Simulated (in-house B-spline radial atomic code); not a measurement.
## Am²⁺: [Rn] 5f7

Computed with a B-spline radial code for spherical atoms: Dirac-Kohn-Sham BHandHLYP, spherical fractional occupations, exact exchange averaged over the configuration, Fermi nucleus of rms radius 5.9048 fm.

Z_r = [3n² - l(l+1)]/(2<r>); Z_e = n√(-2ε); the last column is Slater's effective charge. Values are occupation-weighted means over j. An effective charge above Z reflects the relativistic contraction of the inner shells.

```json
{"shell": "1s", "electrons": "2", "ε (eV)": "-125510", "<r> (bohr)": "0.01302", "Z_r": "115.23", "Z_e": "96.05", "Slater": "94.70"}
{"shell": "2s", "electrons": "2", "ε (eV)": "-23839", "<r> (bohr)": "0.05378", "Z_r": "111.56", "Z_e": "83.72", "Slater": "90.85"}
{"shell": "2p", "electrons": "6", "ε (eV)": "-20018", "<r> (bohr)": "0.05045", "Z_r": "99.12", "Z_e": "76.72", "Slater": "90.85"}
{"shell": "3s", "electrons": "2", "ε (eV)": "-6133", "<r> (bohr)": "0.1402", "Z_r": "96.32", "Z_e": "63.69", "Slater": "83.75"}
{"shell": "3p", "electrons": "6", "ε (eV)": "-5054.9", "<r> (bohr)": "0.1441", "Z_r": "86.73", "Z_e": "57.83", "Slater": "83.75"}
{"shell": "3d", "electrons": "10", "ε (eV)": "-3982.4", "<r> (bohr)": "0.1329", "Z_r": "78.99", "Z_e": "51.33", "Slater": "73.85"}
{"shell": "4s", "electrons": "2", "ε (eV)": "-1624.4", "<r> (bohr)": "0.3038", "Z_r": "79.01", "Z_e": "43.71", "Slater": "67.25"}
{"shell": "4p", "electrons": "6", "ε (eV)": "-1264.3", "<r> (bohr)": "0.3259", "Z_r": "70.57", "Z_e": "38.56", "Slater": "67.25"}
{"shell": "4d", "electrons": "10", "ε (eV)": "-863.94", "<r> (bohr)": "0.3402", "Z_r": "61.73", "Z_e": "31.87", "Slater": "55.85"}
{"shell": "4f", "electrons": "14", "ε (eV)": "-471.49", "<r> (bohr)": "0.3341", "Z_r": "53.88", "Z_e": "23.55", "Slater": "44.45"}
{"shell": "5s", "electrons": "2", "ε (eV)": "-382.74", "<r> (bohr)": "0.629", "Z_r": "59.62", "Z_e": "26.52", "Slater": "37.35"}
{"shell": "5p", "electrons": "6", "ε (eV)": "-266.71", "<r> (bohr)": "0.7038", "Z_r": "51.86", "Z_e": "22.14", "Slater": "37.35"}
{"shell": "5d", "electrons": "10", "ε (eV)": "-132.94", "<r> (bohr)": "0.8279", "Z_r": "41.67", "Z_e": "15.63", "Slater": "23.85"}
{"shell": "6s", "electrons": "2", "ε (eV)": "-69.726", "<r> (bohr)": "1.402", "Z_r": "38.53", "Z_e": "13.58", "Slater": "11.30"}
{"shell": "6p", "electrons": "6", "ε (eV)": "-40.699", "<r> (bohr)": "1.723", "Z_r": "30.77", "Z_e": "10.38", "Slater": "11.30"}
{"shell": "5f", "electrons": "7", "ε (eV)": "-19.206", "<r> (bohr)": "1.317", "Z_r": "23.92", "Z_e": "5.94", "Slater": "14.90"}
```

The least bound orbital is 5f7/2 at -18.7 eV, while the most diffuse is 6p3/2 (<r> = 1.805 bohr against 1.336 bohr): energy order and size order differ.

Spin-orbit splittings of the orbital energies (j = l + 1/2 above j = l - 1/2 when positive): 2p 4497 eV, 3p 1050 eV, 3d 208.4 eV, 4p 280 eV, 4d 51.12 eV, 4f 13.6 eV, 5p 68.65 eV, 5d 10.37 eV, 6p 11.28 eV, 5f 1.172 eV.

For the 1s electron the small component carries 13.7 % of the norm, the zero-frequency Breit interaction raises the level by 572.2 eV, self-energy by 399.6 eV, and vacuum polarisation lowers it by 104.5 eV.

The calculation behind this took 5.5 s of wall time on one thread (processor not recorded).
